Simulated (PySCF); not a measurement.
# Magnetisability: `CC(C[Si@H](C#C)Cl)=C`, C6H9ClSi

Geometry:
```tsv
atom	x (Å)	y (Å)	z (Å)
C1	2.982	1.444	0.692
C2	2.343	0.431	0.583
Si3	1.375	-1.134	0.365
Cl4	2.538	-2.423	-0.691
C5	-0.212	-0.775	-0.640
C6	-1.265	-0.091	0.176
C7	-2.293	-0.748	0.689
C8	-1.060	1.377	0.392
H9	3.540	2.330	0.792
H10	1.080	-1.714	1.674
H11	0.041	-0.154	-1.502
H12	-0.605	-1.718	-1.026
H13	-2.431	-1.804	0.530
H14	-3.043	-0.257	1.286
H15	-0.095	1.554	0.867
H16	-1.845	1.793	1.016
H17	-1.057	1.902	-0.563
```

Computed with GIAO B3LYP/pcSseg-1 magnetisability, rotational g tensor and spin-rotation constants, non-relativistic, gas phase (PySCF 2.14.0). Geometry: GFN2-xTB.

(1) How diamagnetic is it, and how anisotropic?

(2) Split it along the inertial axes a, b, c into diamagnetic and paramagnetic parts about the centre of mass, with the quadrupole moment.

(3) And the rotational g tensor?

## Answers

(1) Isotropic -1531 × 10⁻³⁰ J/T², or -92.2 × 10⁻⁶ cm³/mol; principal values -1575, -1531, -1488 × 10⁻³⁰ J/T², anisotropy 75 × 10⁻³⁰ J/T² (root of half the summed squared differences of the principal values). The susceptibility is in cgs units.

(2) 
```tsv
axis	χ (10⁻⁶ cm³/mol)	diamagnetic (10⁻⁶ cm³/mol)	paramagnetic (10⁻⁶ cm³/mol)	summed x² of all electrons (Å²)	quadrupole Θ (D Å)
a	-91.4	-765.3	673.9	293.4	-7.10
b	-93.7	-1381.6	1287.9	148.1	+9.44
c	-91.5	-1873.0	1781.5	32.3	-2.34
```
Anisotropies 2χaa − χbb − χcc = +2.4 and 2χbb − χaa − χcc = -4.4 × 10⁻⁶ cm³/mol. Θ is traceless in Buckingham's convention.

(3) 
| axis | rotational constant (GHz) | g | nuclear part | electronic part |
| --- | --- | --- | --- | --- |
| a | 1.8703 | -0.0142 | 0.5780 | -0.5921 |
| b | 0.9305 | -0.0103 | 0.5527 | -0.5630 |
| c | 0.6664 | -0.0059 | 0.5518 | -0.5577 |

Asymmetric top; isotopes 12C, 35Cl, 1H, 28Si; no vibrational averaging.

Timing: the PySCF run behind this (17 atoms in its input) took 40 s of wall time on one thread of AMD EPYC 7B13, with a peak memory of 0.91 GiB. The host was shared with other jobs, which can slow a run.
